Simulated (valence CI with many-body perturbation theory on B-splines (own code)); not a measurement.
The numbers below are computed, except where a source is named.
**Hyperfine factors and g values of Cm⁷⁵⁺**

Method: configuration interaction combined with many-body perturbation theory (CI+MBPT): three valence electrons over a frozen Dirac-Fock core [Ar], a basis of 9 s, 9 p, 10 d, 8 f, 5 g, 3 h, 1 i functions for each j, with the one-electron correlation potential Σ1 (screened to all orders), the two-electron term Σ2, the three-electron term Σ3, Breit, model QED; selected single and double excitations, second order for the rest (own B-spline code, finite nucleus).

No measured spectrum was set against this ion. As an estimate, large intervals hold to a few tenths of a per cent, small ones and those within an open d or f shell to about a per cent. Only levels of the ground parity were solved; by the run's estimate the other parity begins above the list, which can be wrong where configurations are misplaced.

A/g_I is the dipole constant over the nuclear g factor μ/I (μ in nuclear magnetons, uniformly magnetised nucleus), B/Q the quadrupole constant per barn. Both hold the static response of the core; the bare values leave it out. Large factors of s and p1/2 electrons are usually good to 5 to 10 %; those of open d and f shells near neutrality can be off by tens of per cent, and small factors of p3/2, d and f electrons come from cancelling terms and can be off by a factor of two or in sign, in half-filled shells by more. B is blank for J = 1/2, where it vanishes, and for nearly pure S terms. Energies count from the lowest level.

Levels are named by their leading jj configuration (3d3/2^4 stands for four electrons in 3d with j = 3/2), which in mixed levels can hold well under half, so a name can repeat and another be missing. Letters in brackets count levels of one name in rising energy.

```json
{"Level": "(3d3/2^3) J=3/2", "E (cm⁻¹)": "0", "g": "0.750", "A/g_I (MHz)": "279000", "A/g_I bare": "278000", "B/Q (MHz/b)": "-197000", "B/Q bare": "-198000"}
{"Level": "(3d3/2^2 3d5/2) J=5/2 [a]", "E (cm⁻¹)": "1926700", "g": "1.050", "A/g_I (MHz)": "155000", "A/g_I bare": "156000", "B/Q (MHz/b)": "-107000", "B/Q bare": "-108000"}
{"Level": "(3d3/2^2 3d5/2) J=3/2", "E (cm⁻¹)": "1993400", "g": "1.135", "A/g_I (MHz)": "124000", "A/g_I bare": "126000", "B/Q (MHz/b)": "-23300", "B/Q bare": "-23300"}
{"Level": "(3d3/2^2 3d5/2) J=9/2", "E (cm⁻¹)": "2020000", "g": "1.008", "A/g_I (MHz)": "179000", "A/g_I bare": "180000", "B/Q (MHz/b)": "210000", "B/Q bare": "210000"}
{"Level": "(3d3/2^2 3d5/2) J=7/2", "E (cm⁻¹)": "2036300", "g": "1.015", "A/g_I (MHz)": "174000", "A/g_I bare": "174000", "B/Q (MHz/b)": "90400", "B/Q bare": "90400"}
{"Level": "(3d3/2^2 3d5/2) J=1/2", "E (cm⁻¹)": "2053800", "g": "1.748", "A/g_I (MHz)": "-136000", "A/g_I bare": "-130000", "B/Q (MHz/b)": "", "B/Q bare": ""}
{"Level": "(3d3/2^2 3d5/2) J=5/2 [b]", "E (cm⁻¹)": "2338400", "g": "1.181", "A/g_I (MHz)": "106000", "A/g_I bare": "108000", "B/Q (MHz/b)": "336000", "B/Q bare": "337000"}
```

Cost: the calculation behind this needed 32 s of wall time on one thread of Arm Neoverse V1. The host was shared with other jobs, which can slow a run.
